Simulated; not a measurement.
A set of 12 reactions (hydrogenolysis), with CCSD(T)/CBS values in kJ/mol:

| reaction | ΔE |
| --- | --- |
| `[F][GeH2][CH2][GaH2]` + H₂ → `[GaH2][CH2][GeH3]` + H–F | 65.6 |
| `O[SiH2]CBF` + H₂ → `FBC[SiH3]` + H₂O | 72.1 |
| `BC=C(C)C` + H₂ → `C=C(C)C` + BH₃ | 15.4 |
| `O=CCC(=O)c1ccccc1` + H₂ → `O=CCC=O` + `c1ccccc1` | -10.1 |
| `F[SiH2]C1(F)CO1` + H₂ → `F[SiH2]C1CO1` + H–F | -86.6 |
| `CCCc1ccccc1` + H₂ → `Cc1ccccc1` + `CC` | -55.9 |
| `F/[C]([GaH2])=[CH]/[AlH2]` + H₂ → `C=[C](F)[GaH2]` + `[AlH3]` | 23.0 |
| `SB[SiH2][SbH2]` + H₂ → `[SiH3][SbH2]` + `BS` | -18.8 |
| `FC(=[Se])CS` + H₂ → `CC(F)=[Se]` + H₂S | -77.3 |
| `O=C=CCBr` + H₂ → `CC=C=O` + HBr | -70.2 |
| `CCCCS(C)(=O)=O` + H₂ → `CCS(C)(=O)=O` + `CC` | -59.8 |
| `[F][GeH2][CH2][GaH2]` + H₂ → `[CH3][GaH2]` + `[F][GeH3]` | 16.7 |

Gas-phase electronic energies from the program, PBE0-D4/def2-TZVP geometries. CCSD(T)/CBS is the MP2 limit (def2-TZVPP, def2-QZVPP) plus CCSD(T) − MP2 in def2-TZVPP, frozen cores. This one scheme is used for every species. DFT in def2-TZVPP. B3LYP here is the variant with VWN-RPA as its local correlation; programs differ in this. Elements past krypton have def2 core potentials. For Br, Ga, Ge, Sb, Se outer-core shells are correlated without core-valence functions, which leaves a few kJ/mol of doubt a bond. Scalar relativity is left out up to krypton. Each species was taken in one conformer, which may not be the lowest. Close contacts that the SMILES don't draw, and that count in the energies: Ga···F 2.25 Å in `[F][GeH2][CH2][GaH2]`; H···Al 1.91 Å in `F/[C]([GaH2])=[CH]/[AlH2]`.

Problem. Give the mean, mean absolute and largest difference (level minus CCSD(T)/CBS, kJ/mol) for: PBE-D4, PBE0-D4, B3LYP-D4, ωB97X-V, PBE, r2SCAN, PBE0, B3LYP, HF/def2-TZVPP, MP2/def2-TZVPP, CCSD/def2-TZVPP, CCSD(T)/def2-TZVPP, HF/def2-QZVPP, CCSD/CBS(def2). (Best estimate.)

Solution. Computed: 
```csv
level,mean,mean absolute,largest
PBE-D4,6.1,7.9,19.2
PBE0-D4,0.6,4.4,9.6
B3LYP-D4,0.5,5.2,15.5
ωB97X-V,-0.8,5.5,16.9
PBE,-1.0,7.9,17.5
r2SCAN,4.2,7.4,20.8
PBE0,-5.7,7.7,-15.1
B3LYP,-10.7,13.2,-25.2
HF/def2-TZVPP,-25.7,26.1,-45.3
MP2/def2-TZVPP,4.9,5.4,10.8
CCSD/def2-TZVPP,-6.5,6.5,-11.0
CCSD(T)/def2-TZVPP,-0.3,1.9,4.0
HF/def2-QZVPP,-26.1,26.4,-45.4
CCSD/CBS(def2),-6.1,6.1,-9.5
```

The largest T1 diagnostic in the set is 0.016, for `O=CCC=O` (customary mark 0.02).

CCSD(T)/CBS is a level of theory with its own doubt, and the functionals carry their triple-zeta basis error, so these figures describe this set and don't rank the functionals.

Wall times of runs on species here (2 to 21 atoms): PBE-D4/def2-TZVPP single point (34 runs), 0.1 to 12 s each on 2 to 4 threads, plus one NVIDIA H100 GPU for 5 of the runs; wB97X-V/def2-TZVPP single point (34 runs), 0.15 to 11 s each on 2 to 4 threads, plus one NVIDIA H100 GPU for 5 of the runs; MP2/def2-QZVPP single point (23 runs), 6 to 42 s each on 2 to 4 threads, plus one NVIDIA H100 GPU for 5 of the runs; PBE0-D4/def2-TZVP vibrational analysis (28 runs), 0.15 s to 5.7 min each on 2 to 4 threads, plus one NVIDIA H100 GPU for one of the runs. They ran on various AMD EPYC, Arm Neoverse and Intel Xeon processors (where recorded). Some hosts and some GPUs were shared, so the times are rough. The program was a development build.
